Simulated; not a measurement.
Values are calculated unless marked as measured or tabulated.
All-electron atom: the magnesium ion Mg4+ in [He] 2s2 2p4 (the NIST ground configuration).

Level of theory: scalar-relativistic Kohn-Sham, PBE, spin-polarised, spherical densities, point nucleus; open shells are filled with parallel spins first (a radial shooting solver on a logarithmic mesh with Libxc functionals).

Energy parts (eV):
part                      energy
total                  -5236.727
kinetic                 5246.135
electron-nucleus      -11888.808
Hartree                 1789.065
exchange-correlation    -383.119

Orbitals (lengths in bohr, moments of r in powers of bohr):
| orbital | occ. | eigenvalue (eV) | <1/r> | <r^4> |
|---|---|---|---|---|
| 1s up | 1 | -1360.041 | 11.63 | 0.001370 |
| 1s down | 1 | -1357.188 | 11.65 | 0.001357 |
| 2s up | 1 | -163.2910 | 2.266 | 0.4383 |
| 2s down | 1 | -157.2313 | 2.234 | 0.4652 |
| 2p up | 3 | -131.6286 | 2.167 | 0.4247 |
| 2p down | 1 | -125.0363 | 2.134 | 0.4677 |
| 3s up | 0 | -46.6088 | 0.7551 | 23.46 |

The highest occupied level is 2p down at -125.04 eV. The density falls to 0.001 e/bohr^3 at r = 1.89 bohr. Summed over all electrons, <r^2> = 2.865 bohr^2, which gives a Langevin (diamagnetic) susceptibility term of -2.27 x 10^-6 cm^3/mol.

Run time: the calculation behind this took 0.1 s of wall time on one thread (processor not recorded).
